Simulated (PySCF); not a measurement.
Input for PySCF:
```python
from pyscf import gto, scf, dft

mol = gto.M(
    atom='''
C     2.425476   -0.389056   -0.021199
O     1.264327    0.408794    0.125266
Ge   -0.327257    0.033176   -0.004131
O    -0.894173   -0.897722    1.383516
O    -1.055406    1.695422    0.020382
O    -0.649402   -0.946841   -1.398937
H     2.178146   -1.196176   -0.953692
H     2.558653   -1.239735    0.724483
H     3.342423    0.121112   -0.232112
H    -1.022047   -0.255583    2.146281
H    -0.763675    2.112633   -0.547646
H    -1.247147   -1.362566   -1.352647
''',
    basis='sto-3g',
    charge=0,
    spin=0,
    verbose=4,
)

mf = dft.RKS(mol)
mf.xc = 'pbe0'
mf.kernel()
g = mf.nuc_grad_method()
grad = g.kernel()
```

Problem. What does this run give for the dipole moment, number of basis functions, HOMO-LUMO gap, Mulliken (on the basis functions themselves) charges in atom order, nuclear repulsion energy?

Solution. 
- dipole moment: 0.25 D
- number of basis functions: 49
- HOMO-LUMO gap: 8.93 eV
- Mulliken (on the basis functions themselves) charges in atom order: C1 -0.10, O2 -0.40, Ge3 1.05, O4 -0.40, O5 -0.53, O6 -0.58, H7 0.03, H8 0.07, H9 0.09, H10 0.17, H11 0.29, H12 0.32
- nuclear repulsion energy: 553.6009 Eh

Problem. Roughly what does it cost on one core?

Solution. roughly 14 core-seconds.
